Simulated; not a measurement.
`F[Si](F)(F)[GeH3]` + `F[Si](F)(F)S` → `F[Si](F)(F)S[Si](F)(F)F` + GeH₄ at 298.15 K and 1 bar (cleavage of the Si–Ge bond).

Computed with an electronic-structure code on PBE0-D4/def2-TZVP structures; ΔE is electronic, products minus reactants. CBS: MP2 limit from def2 TZ/QZ plus the TZ coupled-cluster correction, frozen cores. For Ge outer-core shells are correlated without core-valence functions, which leaves a few kJ/mol of doubt a bond. Scalar relativity is left out up to krypton. Each species was taken in one conformer, which may not be the lowest.

```json
{"species": "`F[Si](F)(F)[GeH3]`", "CCSD(T)/CBS energy (Eh)": "-2666.58098", "H − E (kJ/mol)": "108.4", "S (J/(mol·K))": "354.6"}
{"species": "`F[Si](F)(F)S`", "CCSD(T)/CBS energy (Eh)": "-987.07717", "H − E (kJ/mol)": "69.1", "S (J/(mol·K))": "331.6"}
{"species": "`F[Si](F)(F)S[Si](F)(F)F`", "CCSD(T)/CBS energy (Eh)": "-1575.17999", "H − E (kJ/mol)": "88.8", "S (J/(mol·K))": "437.0"}
{"species": "GeH₄", "CCSD(T)/CBS energy (Eh)": "-2078.49493", "H − E (kJ/mol)": "88.5", "S (J/(mol·K))": "217.3"}
```

H − E and S are ideal-gas, rigid-rotor, harmonic terms from PBE0-D4/def2-TZVP, for one conformer and one mirror image of each species. 1 Eh = 2625.50 kJ/mol, R = 8.31446 J/(mol·K).

Q: By hand: ΔE, ΔH, ΔS and ΔG.

A: ΔE = (-1575.17999) + (-2078.49493) − (-2666.58098) − (-987.07717) = -0.01677 Eh = -44.0 kJ/mol. Δ(H − E) = 88.8 + 88.5 − 108.4 − 69.1 = -0.2, so ΔH = -44.2 kJ/mol. ΔS = 437.0 + 217.3 − 354.6 − 331.6 = -31.9 J/(mol·K). ΔG = -44.2 − 298.15 × (-31.9)/1000 = -34.7 kJ/mol.

Q: By hand: the equilibrium constant, and the temperature at which ΔG would vanish if ΔH and ΔS stayed fixed.

A: log₁₀ K = −ΔG/(RT ln 10) = 6.1. ΔG = 0 at ΔH/ΔS = 1386 K.

ΔH outweighs TΔS. A doubt of 5 kJ/mol in ΔE shifts log₁₀ K by 0.9 here. Other conformers and mirror images would add mixing entropy, several J/(mol·K) or more a flexible species. Modes under 60 cm⁻¹, often nearly free rotors, make the harmonic entropy too high. These are equilibria of isolated gas molecules and say nothing of rates. Largest T1 diagnostic: 0.012 (customary marks: 0.02 for closed shells, 0.045 for open ones).

Wall times of runs on species here (5 to 9 atoms): PBE0-D4/def2-TZVP relaxation (4 runs), 2.5 to 63 s each on 2 to 4 threads, plus one NVIDIA H100 GPU for one of the runs; PBE0-D4/def2-TZVP vibrational analysis (4 runs), 17 s to 1.8 min each on 2 to 4 threads, plus one NVIDIA H100 GPU for one of the runs. The processor was Arm Neoverse V1 (where recorded). Some hosts and some GPUs were shared with other jobs. The program was a development build.
